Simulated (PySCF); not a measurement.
Heteroatom series: thiophene-heterole dimer. Isolated molecules, 0 K electronic values unless said otherwise. One relaxed conformer stands for each flexible species; it need not be the lowest. Strings in code marks are SMILES.

The numbers are results of ωB97X-D3(BJ)/def2-TZVP // PBE0-D3(BJ)/def2-SVP in PySCF, not measurements. All candidates: neutral, multiplicity 1. Excitations are Tamm–Dancoff values on a coarser integration grid. The basis has no diffuse functions, so Rydberg states are missing or too high.

| Quantity | Value |
|---|---|
| T1 excitation (TDA) | 2.36 eV |
| HOMO | -7.65 eV |
| HOMO–LUMO gap | 8.19 eV |

Q: Name which member has these values.
A. `CC1(C)C=CC=C1c1cccs1` (C–C–C–S torsion 179°)
B. `c1c[nH]c(-c2cccs2)c1` (N–C–C–S torsion 0°)
C. `C1=[CH][SnH2][C](c2cccs2)=C1` (Sn–C–C–S torsion 0°)
D. `c1coc(-c2cccs2)c1` (O–C–C–S torsion 180°)

A: A, `CC1(C)C=CC=C1c1cccs1` (C–C–C–S torsion 179°). The others give `c1coc(-c2cccs2)c1` (O–C–C–S torsion 180°): 2.91 eV, -7.92 eV, 8.70 eV; `c1c[nH]c(-c2cccs2)c1` (N–C–C–S torsion 0°): 2.92 eV, -7.59 eV, 8.59 eV; `C1=[CH][SnH2][C](c2cccs2)=C1` (Sn–C–C–S torsion 0°): 2.22 eV, -7.91 eV, 7.96 eV
